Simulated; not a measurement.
Nd XX, 41 electrons, occupied as [Kr] 4d5.

Calculated with a radial shooting solver on a logarithmic mesh with Libxc functionals: Dirac Kohn-Sham, PBE, spin-unpolarised, spherical densities, finite nucleus; open shells are shared between the two j in proportion to 2j + 1; Fermi nuclear charge, rms radius 4.9123 fm.

Energy parts (Ry):
part                       energy
total                 -18976.6523
kinetic                20486.0770
electron-nucleus      -44876.5645
Hartree                 5824.1187
exchange-correlation    -410.2836

Orbitals (lengths in bohr, moments of r in powers of bohr; <r^-3> diverges for s and p1/2):
orbital,occ.,eigenvalue (Ry),<r^-3>,small-component weight
1s1/2,2,-3223.028,-,4.95e-02
2s1/2,2,-551.4933,-,1.08e-02
2p1/2,2,-523.7641,-,1.09e-02
2p3/2,4,-485.5261,7954,1.02e-02
3s1/2,2,-147.1597,-,3.38e-03
3p1/2,2,-135.3527,-,3.33e-03
3p3/2,4,-127.6447,1651,3.13e-03
3d3/2,4,-107.1703,273.6,3.01e-03
3d5/2,6,-105.4972,247.1,2.96e-03
4s1/2,2,-54.62038,-,1.18e-03
4p1/2,2,-49.98985,-,1.13e-03
4p3/2,4,-48.04075,422.4,1.07e-03
4d3/2,2,-40.32863,64.13,9.63e-04
4d5/2,3,-39.94084,57.74,9.49e-04

The highest occupied level is 4d5/2 at -543.42 eV. The density falls to 0.001 e/bohr^3 at r = 1.58 bohr. For comparison, the ionisation energy in NIST's Atomic Spectra Database is 562 eV (theoretical). In exact Kohn-Sham theory the highest level is minus the ionisation energy, but local and semilocal functionals leave it too shallow, through self-interaction and a potential that decays too fast; potentials with the right tail come closer. The electron density at the nucleus is 4.536e+05 e/bohr^3.

Beside tabulated values, note that spin-unpolarised runs miss the spin-polarisation part of the exchange energy of open shells.

Time and hardware: the calculation behind this needed 0.14 s of wall time on one thread of Arm Neoverse N1. The host was shared, so the time is rough.
